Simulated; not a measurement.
**Question.** Name a neutral molecule of B, C, N, Si and H with size of the dipole moment (B3LYP/def2-TZVPP) between 1.80 and 2.10 D and LUMO energy (ωB97M-V/def2-TZVPP) between -0.85 and -0.55 eV (PBE0-D4/def2-TZVP geometry).

**Answer.** `N=CB[SiH3]` (1.83 D, -0.57 eV); `B[SiH2]C=N` (1.92 D, -0.73 eV). Other molecules can fit too; these were computed, each in one conformer that needn't be the lowest.

B3LYP here is the variant with VWN-RPA as its local correlation; programs differ in this.

Wall-clock times of runs on species here: PBE0-D4/def2-TZVP vibrational analysis (2 runs), 2 to 4 min each. They ran on 2 threads of Arm Neoverse N1 or Arm Neoverse V2. Shared hosts; development build.
